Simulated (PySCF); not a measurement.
SMILES CB(C)C1=C/C=C\C=C/C=C\1, C10H13B

Geometry:
| atom | x (Å) | y (Å) | z (Å) |
| --- | --- | --- | --- |
| C1 | -2.457 | -1.424 | -0.687 |
| B2 | -1.756 | -0.115 | -0.163 |
| C3 | -2.550 | 1.244 | -0.250 |
| C4 | -0.309 | -0.104 | 0.456 |
| C5 | 0.407 | -1.251 | 0.527 |
| C6 | 1.764 | -1.447 | 1.039 |
| C7 | 2.876 | -0.809 | 0.630 |
| C8 | 2.977 | 0.257 | -0.370 |
| C9 | 2.290 | 1.412 | -0.384 |
| C10 | 1.304 | 1.845 | 0.612 |
| C11 | 0.208 | 1.175 | 0.996 |
| H12 | -3.479 | -1.485 | -0.273 |
| H13 | -1.950 | -2.380 | -0.496 |
| H14 | -2.597 | -1.328 | -1.779 |
| H15 | -1.910 | 2.101 | -0.510 |
| H16 | -2.938 | 1.462 | 0.765 |
| H17 | -3.420 | 1.218 | -0.924 |
| H18 | -0.084 | -2.176 | 0.197 |
| H19 | 1.892 | -2.290 | 1.730 |
| H20 | 3.833 | -1.173 | 1.024 |
| H21 | 3.757 | 0.119 | -1.129 |
| H22 | 2.553 | 2.147 | -1.155 |
| H23 | 1.474 | 2.840 | 1.043 |
| H24 | -0.442 | 1.666 | 1.732 |

Method: PySCF, quadratic response CAM-B3LYP/def2-SVPD first hyperpolarisability, Taylor convention, gas phase. Geometry: PBE0-D3(BJ)/def2-SVP.

Problem. Give the tensor of the second harmonic β(−2ω;ω,ω) at 1064 nm in the axes of these coordinates.

Solution. In au, Taylor convention; rows are the first index (the induced dipole):
```tsv
	xx	yy	zz	xy	xz	yz
x	+604.7	-49.7	+30.8	-42.9	+164.8	+1.9
y	-52.7	+12.4	-16.1	-41.6	-0.4	-31.5
z	+156.2	-31.9	+7.0	+2.0	+27.3	-15.1
```
Norm of βᵢ = ⅓ Σⱼ (βᵢⱼⱼ + βⱼᵢⱼ + βⱼⱼᵢ): 606.6 au, hyper-Rayleigh value 268.3 au.

Run time: the PySCF run behind this (24 atoms in its input) took 2.9 min of wall time on one thread of Arm Neoverse V1, with a peak memory of 1.6 GiB. The host was shared with other jobs, which can slow a run.
